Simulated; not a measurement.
The rhenium ion Re41+, 34 electrons, occupied as [Ar] 3d10 4s2 4p4. Calculated with a radial shooting solver on a logarithmic mesh with Libxc functionals: Dirac Kohn-Sham, exchange-only PBE, spin-unpolarised, spherical densities, finite nucleus; open shells fill j = l - 1/2 first; Fermi nuclear charge, rms radius 5.3698 fm.

Unscreened Slater integrals over Kohn-Sham orbitals (hartree). Large and small components are both included. Empty in this configuration: 4d3/2.

integral,value
"F0(4p3/2,4p3/2)",2.1907
"F2(4p3/2,4p3/2)",1.1366
"F0(4p3/2,4p1/2)",2.2456
"G2(4p3/2,4p1/2)",1.1403
"F0(4p3/2,4s1/2)",2.2348
"G1(4p3/2,4s1/2)",1.4970
"F0(4p3/2,3d5/2)",2.7798
"F2(4p3/2,3d5/2)",0.80151
"G1(4p3/2,3d5/2)",0.25789
"G3(4p3/2,3d5/2)",0.26154
"F0(4p3/2,4d3/2)",2.2214
"F2(4p3/2,4d3/2)",1.1293
"G1(4p3/2,4d3/2)",1.3704
"G3(4p3/2,4d3/2)",0.88621
"F0(4p1/2,4p1/2)",2.3073
"F0(4p1/2,4s1/2)",2.2946
"G1(4p1/2,4s1/2)",1.5318
"F0(4p1/2,3d5/2)",2.8996
"G3(4p1/2,3d5/2)",0.28237
"F0(4p1/2,4d3/2)",2.2811
"G1(4p1/2,4d3/2)",1.4596
"F0(4s1/2,4s1/2)",2.2838
"F0(4s1/2,3d5/2)",2.8629
"G2(4s1/2,3d5/2)",0.27129
"F0(4s1/2,4d3/2)",2.2693
"G2(4s1/2,4d3/2)",1.1168
"F0(3d5/2,3d5/2)",5.1155
"F2(3d5/2,3d5/2)",2.6206
"F4(3d5/2,3d5/2)",1.6892
"F0(3d5/2,4d3/2)",2.8834
"F2(3d5/2,4d3/2)",0.87461
"G2(3d5/2,4d3/2)",0.34540
"G4(3d5/2,4d3/2)",0.27486
"F0(4d3/2,4d3/2)",2.2623
"F2(4d3/2,4d3/2)",1.1476

The calculation behind this took 0.1 s (wall time) on one thread (processor not recorded).
